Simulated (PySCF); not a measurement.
## Inner-shell spinors of the heavy atoms in `C=CO/C=C\Br`, C₄H₅BrO

Molfile (atoms numbered from 1):
```
C4H5BrO
     RDKit          3D

 11 10  0  0  0  0  0  0  0  0999 V2000
   -1.7997   -1.1844   -0.8862 C   0  0  0  0  0  0  0  0  0  0  0  0
   -0.6013   -0.9785   -0.3473 C   0  0  0  0  0  0  0  0  0  0  0  0
   -0.2072    0.2490    0.0754 O   0  0  0  0  0  0  0  0  0  0  0  0
    1.0091    0.3921    0.6246 C   0  0  0  0  0  0  0  0  0  0  0  0
    1.4774    1.5567    1.0794 C   0  0  0  0  0  0  0  0  0  0  0  0
    0.5044    3.1505    1.0181 Br  0  0  0  0  0  0  0  0  0  0  0  0
   -2.5119   -0.3661   -1.0074 H   0  0  0  0  0  0  0  0  0  0  0  0
   -2.0771   -2.1863   -1.2123 H   0  0  0  0  0  0  0  0  0  0  0  0
    0.1379   -1.7777   -0.2108 H   0  0  0  0  0  0  0  0  0  0  0  0
    1.6298   -0.5099    0.6898 H   0  0  0  0  0  0  0  0  0  0  0  0
    2.4728    1.6271    1.5156 H   0  0  0  0  0  0  0  0  0  0  0  0
  1  2  2  0
  2  3  1  0
  3  4  1  0
  4  5  2  0
  5  6  1  0
  1  7  1  0
  1  8  1  0
  2  9  1  0
  4 10  1  0
  5 11  1  0
M  END
```

[PySCF integrals, density fitting: core levels; PBE0/pcJ-1 (dyall-v2z on Br), gas phase, Gaussian nuclear model, PBE0-D3(BJ)/def2-SVP geometry]

Spinor energies are not binding energies: they lack relaxation and carry the functional's self-interaction error, while the splittings of deep shells compare well with spectra.

**Question.** List the spinor energies −ε of Br6 between 25 eV and 9 keV with their spin–orbit splittings (2c X2C, spin–orbit coupling included (SNSO)).

**Answer.** 
```tsv
shell	−ε (eV)	splitting (eV)
2s	1754.0	
2p1/2	1577.6	47.35
2p3/2	1530.2	
3s	246.96	
3p1/2	185.26	6.94
3p3/2	178.32	
3d3/2	71.33	1.09
3d5/2	70.24
```

**Question.** What binding energies does ΔSCF with one localised hole give?

**Answer.** 
```tsv
atom	line	binding energy (eV)	−ε less binding energy (eV)	partner line (eV)
Br6	3d5/2	75.87	-5.63	3d3/2 76.97
```

−ε falls short of the binding energy where the functional's self-interaction lifts the orbital by more than relaxation lowers the ion. The partner line adds the orbital splitting. Absolute values are off by a few eV, shifts between compounds are better.

Run time: the PySCF run behind this (11 atoms in its input) needed 82 s (wall time) on one thread of Intel Xeon Platinum 8488C, with a peak memory of 1.4 GiB. The host was shared with other jobs.
